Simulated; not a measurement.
## A geometry optimisation of CAgFO with r2SCAN-D4/def2-SVP

The starting geometry of this gas-phase singlet was optimised with GFN2-xTB.

```xyz
4

C    -0.9573    1.8177    0.3439
Ag   -0.7358   -0.1939    0.5722
F     0.3525   -1.5505    1.3611
O    -1.8163    1.3061   -0.2185
```

**Question.** Predict what becomes of its bonds when it is optimised with r2SCAN-D4/def2-SVP.

**Answer.** A bond breaks, giving a structure given below by its coordinates. Contacts that open: Ag2–O4 (2.01 → 3.06 Å).

The energy falls by 1.70 eV over 13 steps:

```csv
step,E − E(last) (eV)
1,1.698
2,1.438
4,1.123
5,0.888
6,0.751
8,0.204
9,0.114
10,0.023
12,0.000
13,0.000
```

Final geometry (Å):

| atom | x (Å) | y (Å) | z (Å) |
| --- | --- | --- | --- |
| C | -1.3611 | 1.2583 | 0.0924 |
| Ag | -0.4113 | -0.2599 | 0.7946 |
| F | 0.5373 | -1.7744 | 1.4947 |
| O | -1.9217 | 2.1554 | -0.3230 |

The end wasn't checked by frequencies. Atoms past krypton carry core potentials, without spin–orbit terms. Run with an electronic-structure code, 90 s on 1 thread of AMD EPYC (Zen 3), on a shared host.
